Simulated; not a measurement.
Ionisation ladder of berkelium, from Bk LXIX to Bk XCIII (ions without a valid solution omitted). Each ion is in the ground configuration listed by NIST, and IE = E(next ion) - E(this ion). Method: scalar-relativistic Kohn-Sham, SCAN, spin-polarised, spherical densities, finite nucleus; open shells are filled with parallel spins first (spin-orbit coupling, left out, can overturn this in heavy ions); meta-GGA in the generalised Kohn-Sham scheme; Fermi nuclear charge, rms radius 5.82 fm (estimated from 0.836 A^(1/3) + 0.57 fm); computed with a radial shooting solver on a logarithmic mesh with Libxc functionals.

species      configuration  E (hartree)  IE, Delta-SCF (eV)  -e(HOMO) (eV)     HOMO  <r> HOMO (bohr)  IE, NIST (eV)    kind  error (eV)
Bk LXIX      [Ar] 3d10 4s1  -27787.8686              5383.2         5352.2    4s up            0.263           5360  theory       +23.2
Bk LXX           [Ar] 3d10  -27590.0412              8609.5         8526.4       3d            0.125           8500  theory      +109.5
Bk LXXI           [Ar] 3d9  -27273.6478              8788.7         8705.2  3d down            0.124           8670  theory      +118.7
Bk LXXII          [Ar] 3d8  -26950.6705              8968.1         8884.5  3d down            0.124           8850  theory      +118.1
Bk LXXIII         [Ar] 3d7  -26621.1004              9147.5         9063.8  3d down            0.123           9050  theory       +97.5
Bk LXXIV          [Ar] 3d6  -26284.9375              9326.6         9243.1  3d down            0.122           9240  theory       +86.6
Bk LXXV           [Ar] 3d5  -25942.1905              9575.2         9487.9    3d up            0.122           9420  theory      +155.2
Bk LXXVI          [Ar] 3d4  -25590.3065              9762.6         9675.0    3d up            0.121           9880  theory      -117.4
Bk LXXVII         [Ar] 3d3  -25231.5361              9950.2         9862.4    3d up            0.120          10070  theory      -119.8
Bk LXXVIII        [Ar] 3d2  -24865.8733             10137.6        10049.9    3d up            0.120          10280  theory      -142.4
Bk LXXIX          [Ar] 3d1  -24493.3216             10324.8        10237.1    3d up            0.119          10480  theory      -155.2
Bk LXXX               [Ar]  -24113.8930             11381.9        11308.1       3p            0.132          11020  theory      +361.9
Bk LXXXI      [Ne] 3s2 3p5  -23695.6172             11546.6        11473.8  3p down            0.132          11190  theory      +356.6
Bk LXXXVIII           [Ne]  -20488.2135               29702          29494       2p           0.0491          28380  theory     +1321.9
Bk LXXXIX     [He] 2s2 2p5  -19396.6889               30150          29945  2p down           0.0489          28800  theory     +1350.3
Bk XC         [He] 2s2 2p4  -18288.6874               30584          30385  2p down           0.0487          29300  theory     +1283.8
Bk XCIII      [He] 2s2 2p1  -14853.1459               32125          31917    2p up           0.0479          36200  theory     -4075.3

Reference values: NIST Atomic Spectra Database (exp. = measured, semi-emp. = semi-empirical, theory = theoretical value adopted there). The ionisation energy per charge of the ion left behind rises most, in proportion, at Bk LXXXVIII ([Ne]), from 142.55 to 337.52 eV. Open shells are spherical and high-spin; term and fine-structure splittings are not resolved. Spin-orbit splitting is averaged out at the scalar-relativistic level.

Time and hardware: 22 timed runs behind this took 0.08 to 0.26 s of wall time each (median 0.13 s), on one thread (processor not recorded).
